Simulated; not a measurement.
Cu(NCMe)(SH) (C2H4CuNS). Total charge 0; singlet. Geometry PBE-D4/def2-SVP, basis def2-TZVP.

| run | HOMO (eV) | LUMO (eV) |
| --- | --- | --- |
| A | -7.72 | 1.99 |
| B | -7.60 | 1.19 |
| C | -4.40 | -1.93 |
| D | -5.38 | -1.02 |
| E | -7.48 | 1.09 |
| F | -4.23 | -1.81 |

**Question.** The runs used BLYP, HF, PBE, PBE0, ωB97M-V, ωB97X-V. Estimate which is which.

**Answer.** A HF (100 % exact exchange); B ωB97X-V (range-separated); C PBE (0 % exact exchange); D PBE0 (25 % exact exchange); E ωB97M-V (range-separated); F BLYP (0 % exact exchange). Exact exchange lowers occupied and raises empty levels; among semilocal functionals meta-GGAs tend to open the gap a little, and such runs are hard to tell apart. The gap grows from 2.42 eV (BLYP) to 9.71 eV (HF).

Cost: 6 timed runs behind this (inputs of 9 atoms) took 1.9 to 9 s of wall time each (median 3.2 s), on 4 threads of Arm Neoverse V2. The hosts were shared with other jobs. The program was a development build.
